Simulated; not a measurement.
All-electron atom: neutral oganesson in [Rn] 5f14 6d10 7s2 7p6 (a chosen configuration; the ground configuration is not known). Method: Dirac Kohn-Sham, PBE, spin-unpolarised, spherical densities, point nucleus; computed with a radial shooting solver on a logarithmic mesh with Libxc functionals.

Unscreened Slater integrals over Kohn-Sham orbitals (cm^-1). Large and small components are both included.

integral          value
F0(7p3/2,7p3/2)   66550
F2(7p3/2,7p3/2)   35756
F0(7p3/2,7p1/2)   76378
G2(7p3/2,7p1/2)   31091
F0(7p3/2,7s1/2)   79263
G1(7p3/2,7s1/2)   29480
F0(7p3/2,6d5/2)   82614
F2(7p3/2,6d5/2)   26328
G1(7p3/2,6d5/2)  9139.1
G3(7p3/2,6d5/2)  7871.5
F0(7p1/2,7p1/2)   94949
F0(7p1/2,7s1/2)  101670
G1(7p1/2,7s1/2)   68506
F0(7p1/2,6d5/2)  110560
G3(7p1/2,6d5/2)   26101
F0(7s1/2,7s1/2)  110470
F0(7s1/2,6d5/2)  123240
G2(7s1/2,6d5/2)   44015
F0(6d5/2,6d5/2)  146940
F2(6d5/2,6d5/2)   79276
F4(6d5/2,6d5/2)   53943

Run time: the run behind this needed 0.24 s of wall time on one thread of Arm Neoverse V2. The host was shared, so the time is rough.
